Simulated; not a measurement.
Md42+, configuration [Kr] 4d10 4f13 (the NIST ground configuration).

Method: non-relativistic Kohn-Sham, TPSS, spin-polarised, spherical densities, point nucleus; open shells are filled with parallel spins first (spin-orbit coupling, left out, can overturn this in heavy ions); meta-GGA in the generalised Kohn-Sham scheme; relativity is left out, which matters for an element this heavy; computed with a radial shooting solver on a logarithmic mesh with Libxc functionals.

Energy parts (eV):
| part | energy |
|---|---|
| total | -846173.16 |
| kinetic | 846069.57 |
| electron-nucleus | -1911953.01 |
| Hartree | 231833.44 |
| exchange-correlation | -12123.16 |

Orbitals (lengths in bohr, moments of r in powers of bohr; r(90%) holds 90 % of the orbital's charge):
orbital  occ.  eigenvalue (eV)       <r^4>      <r>  r(90%)      <r^2>
1s up       1        -123550.8   2.247e-07  0.01496  0.0266  0.0002988
1s down     1        -123550.8   2.247e-07  0.01496  0.0266  0.0002988
2s up       1        -23085.25  0.00003456  0.06236  0.0954   0.004553
2s down     1        -23085.18  0.00003456  0.06236  0.0954   0.004553
2p up       3        -22450.66  0.00002131  0.05253  0.0846   0.003335
2p down     3        -22450.61  0.00002131  0.05253  0.0846   0.003335
3s up       1        -7085.841    0.001065   0.1537   0.223    0.02689
3s down     1        -7083.886    0.001065   0.1537   0.223    0.02688
3p up       3        -6771.051   0.0009142   0.1454   0.216    0.02440
3p down     3        -6769.294   0.0009137   0.1454   0.216    0.02439
3d up       5        -6186.810   0.0005697   0.1255   0.193    0.01828
3d down     5        -6185.557   0.0005693   0.1254   0.193    0.01827
4s up       1        -2888.912     0.01759   0.3165   0.448     0.1124
4s down     1        -2887.125     0.01761   0.3166   0.448     0.1125
4p up       3        -2737.766     0.01747   0.3136   0.448     0.1110
4p down     3        -2735.932     0.01749   0.3137   0.448     0.1111
4d up       5        -2457.186     0.01659   0.3044   0.445     0.1059
4d down     5        -2455.195     0.01661   0.3045   0.445     0.1059
4f up       7        -2070.684     0.01327   0.2811   0.424    0.09039
4f down     6        -2068.254     0.01330   0.2813   0.424    0.09049
5s up       0        -1551.748      0.1704   0.5668   0.784     0.3574
5s down     0        -1551.040      0.1706   0.5670   0.784     0.3577
5p up       0        -1481.420      0.1797   0.5723   0.796     0.3657
5p down     0        -1480.712      0.1800   0.5725   0.796     0.3660

The highest occupied level is 4f down at -2068.3 eV. The spin density at the nucleus is -2.119 e/bohr^3 (1s 0.004, 2s -0.557, 3s -3.915, 4s 2.349). The electron density at the nucleus is 7.451e+05 e/bohr^3. Summed over all electrons, <r^2> = 3.539 bohr^2, which gives a Langevin (diamagnetic) susceptibility term of -2.8 x 10^-6 cm^3/mol. The density falls to 0.001 e/bohr^3 at r = 0.94 bohr.

Run time: the run behind this needed 0.19 s on one thread (processor not recorded).
